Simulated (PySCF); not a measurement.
Isomers of C6H13FOSi2, mass 176.049 u with the commonest isotopes. Level of theory: PBE0/pcSseg-1 in PySCF (dipole) on a GFN2-xTB geometry, gas phase. One conformer each, none proved a minimum here; rigid rotors.

Problem. Order these by out-of-plane moment Σ m c² = (Ia + Ib − Ic)/2, smallest first.
A. `[CH2:1]=[CH:2][C@@H:3]1[C@@H:4]([F:5])[CH2:6][CH2:7][Si@H:8]1[O:9][SiH3:10]` with C1–C2–C3–C4 -136°, C7–Si8–O9–Si10 136°, C2–C3–C4–F5 74°, C3–C4–C6–C7 51°, C4–C6–C7–Si8 -34°, C6–C7–Si8–O9 -108°
B. `[CH:1]#[C:2][C@@H:3]([F:4])[CH2:5][C@@H:6]([SiH3:7])[CH2:8][O:9][SiH3:10]` with C2–C3–C5–C6 -51°, C3–C5–C6–Si7 177°, C5–C6–C8–O9 -155°, C6–C8–O9–Si10 -168°
C. `[CH2:1]=[CH:2][Si@@H:3]1[C@H:4]([CH2:5][F:6])[CH2:7][Si@@H:8]1[O:9][CH3:10]` with C1–C2–Si3–C4 73°, Si3–C4–C5–F6 63°, C7–Si8–O9–C10 81°, C2–Si3–C4–C5 14°, Si3–C4–C7–Si8 -15°, C4–C7–Si8–O9 121°, C2–Si3–Si8–C7 98°

Solution. A (85.71 u·Å²), C (104.45 u·Å²), B (115.06 u·Å²).

Problem. Order these by radius of gyration √(Σ m r²/M), smallest first.
A. `[CH2:1]=[CH:2][C@@H:3]1[C@@H:4]([F:5])[CH2:6][CH2:7][Si@H:8]1[O:9][SiH3:10]` with C1–C2–C3–C4 -136°, C7–Si8–O9–Si10 136°, C2–C3–C4–F5 74°, C3–C4–C6–C7 51°, C4–C6–C7–Si8 -34°, C6–C7–Si8–O9 -108°
B. `[CH2:1]=[CH:2][Si@@H:3]1[C@H:4]([CH2:5][F:6])[CH2:7][Si@@H:8]1[O:9][CH3:10]` with C1–C2–Si3–C4 73°, Si3–C4–C5–F6 63°, C7–Si8–O9–C10 81°, C2–Si3–C4–C5 14°, Si3–C4–C7–Si8 -15°, C4–C7–Si8–O9 121°, C2–Si3–Si8–C7 98°
C. `[CH:1]#[C:2][C@@H:3]([F:4])[CH2:5][C@@H:6]([SiH3:7])[CH2:8][O:9][SiH3:10]` with C2–C3–C5–C6 -51°, C3–C5–C6–Si7 177°, C5–C6–C8–O9 -155°, C6–C8–O9–Si10 -168°

Solution. B (2.446 Å), A (2.487 Å), C (2.644 Å).

Problem. Order these by rotational constant B, largest first.
A. `[CH:1]#[C:2][C@@H:3]([F:4])[CH2:5][C@@H:6]([SiH3:7])[CH2:8][O:9][SiH3:10]` with C2–C3–C5–C6 -51°, C3–C5–C6–Si7 177°, C5–C6–C8–O9 -155°, C6–C8–O9–Si10 -168°
B. `[CH2:1]=[CH:2][C@@H:3]1[C@@H:4]([F:5])[CH2:6][CH2:7][Si@H:8]1[O:9][SiH3:10]` with C1–C2–C3–C4 -136°, C7–Si8–O9–Si10 136°, C2–C3–C4–F5 74°, C3–C4–C6–C7 51°, C4–C6–C7–Si8 -34°, C6–C7–Si8–O9 -108°
C. `[CH2:1]=[CH:2][Si@@H:3]1[C@H:4]([CH2:5][F:6])[CH2:7][Si@@H:8]1[O:9][CH3:10]` with C1–C2–Si3–C4 73°, Si3–C4–C5–F6 63°, C7–Si8–O9–C10 81°, C2–Si3–C4–C5 14°, Si3–C4–C7–Si8 -15°, C4–C7–Si8–O9 121°, C2–Si3–Si8–C7 98°

Solution. B (657.0 MHz), C (626.5 MHz), A (537.7 MHz).

| SMILES | point group | Ia (u·Å²) | Ib (u·Å²) | Ic (u·Å²) | κ | μa (D) | μb (D) | μc (D) |
| --- | --- | --- | --- | --- | --- | --- | --- | --- |
| C=C[Si@@H]1[C@H](CF)C[Si@@H]1OC | C1 | 351.09 | 806.72 | 948.91 | -0.79 | 2.67 | 0.74 | 1.35 |
| C#C[C@@H](F)C[C@@H]([SiH3])CO[SiH3] | C1 | 406.32 | 939.85 | 1116.05 | -0.79 | 0.98 | 0.07 | 0.57 |
| C=C[C@@H]1[C@@H](F)CC[Si@H]1O[SiH3] | C1 | 405.30 | 769.21 | 1003.10 | -0.59 | 1.65 | 0.83 | 0.76 |

Timing: 3 timed runs behind this (PBE0/pcSseg-1 NMR shielding; inputs of 23 atoms) took 91 s to 2.1 min of wall time each, on one thread of Arm Neoverse N1 or Arm Neoverse V1. The hosts were shared with other jobs, which can slow a run.
